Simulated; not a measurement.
Cm IV, configuration [Xe] 4f14 5d10 5f7 6s1 6p6 6d1 (not the ground configuration). All-electron calculation, non-relativistic Kohn-Sham, PBE, spin-polarised, spherical densities, point nucleus; open shells are filled with parallel spins first (spin-orbit coupling, left out, can overturn this in heavy ions); relativity is left out, which matters for an element this heavy. Program: a radial shooting solver on a logarithmic mesh with Libxc functionals.

Unscreened Slater integrals over Kohn-Sham orbitals (hartree). They are taken over the spin-up orbitals.

F0(6d,6d): 0.40051
F2(6d,6d): 0.21703
F4(6d,6d): 0.14659
F0(6d,5f): 0.49021
F2(6d,5f): 0.16149
F4(6d,5f): 0.084911
G1(6d,5f): 0.074782
G3(6d,5f): 0.061620
G5(6d,5f): 0.048092
F0(6d,6p): 0.44833
F2(6d,6p): 0.22947
G1(6d,6p): 0.26984
G3(6d,6p): 0.17018
F0(6d,6s): 0.46155
G2(6d,6s): 0.18477
F0(5f,5f): 0.83152
F2(5f,5f): 0.41912
F4(5f,5f): 0.27548
F6(5f,5f): 0.20290
F0(5f,6p): 0.61081
F2(5f,6p): 0.25326
G2(5f,6p): 0.13932
G4(5f,6p): 0.10756
F0(5f,6s): 0.65760
G3(5f,6s): 0.15194
F0(6p,6p): 0.52681
F2(6p,6p): 0.29043
F0(6p,6s): 0.55171
G1(6p,6s): 0.38172
F0(6s,6s): 0.58180

Derived for the open shells (J is the average intra-shell exchange parameter used in DFT+U). 5f: F4/F2 = 0.657, F6/F2 = 0.484, J = (286 F2 + 195 F4 + 250 F6)/6435 = 0.03486 hartree. 6d: Racah B = F2/49 - 5 F4/441 = 0.002767 hartree, C = 35 F4/441 = 0.01163 hartree, C/B = 4.20, F4/F2 = 0.675, J = (F2 + F4)/14 = 0.02597 hartree.

Run time: the run behind this needed 0.39 s of wall time on one thread (processor not recorded).
